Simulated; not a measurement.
Values are calculated unless marked as measured or tabulated.
Ca4+, 16 electrons, occupied as [Ne] 3s2 3p4 (the NIST ground configuration). Level of theory: non-relativistic Kohn-Sham, exchange-only B88, spin-polarised, spherical densities, point nucleus; open shells are filled with parallel spins first (a radial shooting solver on a logarithmic mesh with Libxc functionals).

Unscreened Slater integrals over Kohn-Sham orbitals (cm^-1). They are taken over the spin-up orbitals.

\begin{tabular}{lr}
integral & value \\ \hline
F0(3p,3p) & 170720 \\
F2(3p,3p) & 86853 \\
F0(3p,3s) & 174900 \\
G1(3p,3s) & 117070 \\
F0(3p,2p) & 230360 \\
F2(3p,2p) & 45694 \\
G0(3p,2p) & 18392 \\
G2(3p,2p) & 18950 \\
F0(3s,3s) & 179490 \\
F0(3s,2p) & 237520 \\
G1(3s,2p) & 19910 \\
F0(2p,2p) & 612640 \\
F2(2p,2p) & 286530 \\
\end{tabular}

Derived for the open shells (J is the average intra-shell exchange parameter used in DFT+U). 3p: J = F2/5 = 17370 cm^-1; in LS coupling 1D lies 6 F2/25 = 20840 cm^-1 above 3P.

Time and hardware: the run behind this took 0.12 s (wall time) on one thread (processor not recorded).
